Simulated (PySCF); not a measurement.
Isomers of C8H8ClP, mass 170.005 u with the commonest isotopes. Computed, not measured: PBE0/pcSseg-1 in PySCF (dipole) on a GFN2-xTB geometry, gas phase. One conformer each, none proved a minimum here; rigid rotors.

Task: Order these by rotational constant A, smallest first.
A. `[Cl:1][c:2]1[cH:3][p:4][cH:5][c:6]([CH:7]2[CH2:8][CH2:9]2)[cH:10]1` with C5–C6–C7–C8 145°
B. `[Cl:1][c:2]1[p:3][cH:4][cH:5][cH:6][c:7]1[CH:8]1[CH2:9][CH2:10]1` with C6–C7–C8–C9 -108°
C. `[Cl:1][c:2]1[cH:3][cH:4][c:5]([P:6]2[CH2:7][CH2:8]2)[cH:9][cH:10]1` with C4–C5–P6–C7 68°
D. `[Cl:1][c:2]1[cH:3][cH:4][p:5][c:6]([CH:7]2[CH2:8][CH2:9]2)[cH:10]1` with P5–C6–C7–C8 -34°
E. `[Cl:1][c:2]1[cH:3][c:4]([CH:5]2[CH2:6][CH2:7]2)[cH:8][cH:9][p:10]1` with C3–C4–C5–C6 -35°
F. `[Cl:1][c:2]1[cH:3][cH:4][c:5]([CH:6]2[CH2:7][CH2:8]2)[p:9][cH:10]1` with C4–C5–C6–C7 144°

Result: A (1259 MHz), B (1431 MHz), E (1539 MHz), D (1979 MHz), F (3147 MHz), C (3268 MHz).

Task: Order these by rotational constant C, smallest first.
A. `[Cl:1][c:2]1[cH:3][cH:4][c:5]([P:6]2[CH2:7][CH2:8]2)[cH:9][cH:10]1` with C4–C5–P6–C7 68°
B. `[Cl:1][c:2]1[p:3][cH:4][cH:5][cH:6][c:7]1[CH:8]1[CH2:9][CH2:10]1` with C6–C7–C8–C9 -108°
C. `[Cl:1][c:2]1[cH:3][cH:4][c:5]([CH:6]2[CH2:7][CH2:8]2)[p:9][cH:10]1` with C4–C5–C6–C7 144°
D. `[Cl:1][c:2]1[cH:3][p:4][cH:5][c:6]([CH:7]2[CH2:8][CH2:9]2)[cH:10]1` with C5–C6–C7–C8 145°

Result: A (431.2 MHz), C (452.2 MHz), D (488.6 MHz), B (582.5 MHz).

Task: Order these by radius of gyration √(Σ m r²/M), smallest first.
A. `[Cl:1][c:2]1[cH:3][p:4][cH:5][c:6]([CH:7]2[CH2:8][CH2:9]2)[cH:10]1` with C5–C6–C7–C8 145°
B. `[Cl:1][c:2]1[cH:3][cH:4][c:5]([P:6]2[CH2:7][CH2:8]2)[cH:9][cH:10]1` with C4–C5–P6–C7 68°
C. `[Cl:1][c:2]1[p:3][cH:4][cH:5][cH:6][c:7]1[CH:8]1[CH2:9][CH2:10]1` with C6–C7–C8–C9 -108°
D. `[Cl:1][c:2]1[cH:3][cH:4][c:5]([CH:6]2[CH2:7][CH2:8]2)[p:9][cH:10]1` with C4–C5–C6–C7 144°

Result: C (2.283 Å), A (2.490 Å), D (2.587 Å), B (2.678 Å).

```csv
SMILES,point group,Ia (u·Å²),Ib (u·Å²),Ic (u·Å²),κ,μa (D),μb (D),μc (D)
Clc1pcccc1C1CC1,C1,353.20,551.18,867.57,-0.21,0.90,2.52,0.11
Clc1cpcc(C2CC2)c1,Cs,401.37,672.49,1034.34,-0.32,2.51,0.25,0.00
Clc1cc(C2CC2)ccp1,Cs,328.34,729.45,1018.28,-0.62,3.47,0.83,0.00
Clc1ccpc(C2CC2)c1,Cs,255.33,837.47,1053.43,-0.83,0.88,0.47,0.01
Clc1ccc(P2CC2)cc1,Cs,154.64,1111.29,1172.01,-0.98,1.22,0.00,1.04
Clc1ccc(C2CC2)pc1,Cs,160.59,996.44,1117.67,-0.96,1.87,1.46,0.01
```

Cost: 6 timed runs behind this (PBE0/pcSseg-1 NMR shielding; inputs of 18 atoms) took 32 s to 2.2 min of wall time each (median 51 s), on one thread of Arm Neoverse V1 or Intel Xeon 6975P-C (where recorded). Some hosts were shared, so the times are rough.
